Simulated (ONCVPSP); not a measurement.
**Cutoff test, oxygen (O), ONCV**

* Element: oxygen (O)
* Generator: ONCVPSP 4.0.1
* Type: optimised norm-conserving Vanderbilt (ONCV)
* Functional: PBE
* Relativity: non-relativistic
* Frozen core: [He]
* Valence charge: 6
* Reference configuration: 2s2 2p4
* Partial waves: 2s: rc 0.98 bohr, ncon 3, nbas 7, qcut 6.6 1/bohr, 2 projectors, debl 2.9 Ha; 2p: rc 1.12 bohr, ncon 3, nbas 6, qcut 11.7 1/bohr, 2 projectors, debl 1.6 Ha
* Local potential: polynomial inside 0.64 bohr (lpopt 5, dvloc0 0 Ha)
* Core correction: none

Q: For each optimised wave give the share of its norm inside rc, the residual kinetic energy above qcut (Ha) and the cutoffs (Ha) for errors of 10, 1, 0.1 and 0.01 mHa per electron.

A:

```json
{"wave": "2s", "norm inside rc": "0.442", "residual KE": "2.4e-03", "10 mHa": "15.1", "1 mHa": "41.9", "0.1 mHa": "145.4", "0.01 mHa": "not reached"}
{"wave": "s projector 2", "norm inside rc": "0.062", "residual KE": "1.4e-03", "10 mHa": "11.3", "1 mHa": "23.2", "0.1 mHa": "54.6", "0.01 mHa": "147.3"}
{"wave": "2p", "norm inside rc": "0.511", "residual KE": "9.2e-07", "10 mHa": "33.5", "1 mHa": "45.0", "0.1 mHa": "54.0", "0.01 mHa": "60.9"}
{"wave": "p projector 2", "norm inside rc": "0.165", "residual KE": "1.6e-06", "10 mHa": "33.6", "1 mHa": "45.9", "0.1 mHa": "55.6", "0.01 mHa": "63.0"}
```

The occupied waves need 45 Ha and 145 Ha for 1 and 0.1 mHa. Its largest configuration-test error is +362 meV.

The ONCVPSP run behind this took 2.7 s of wall time on one thread (processor not recorded).
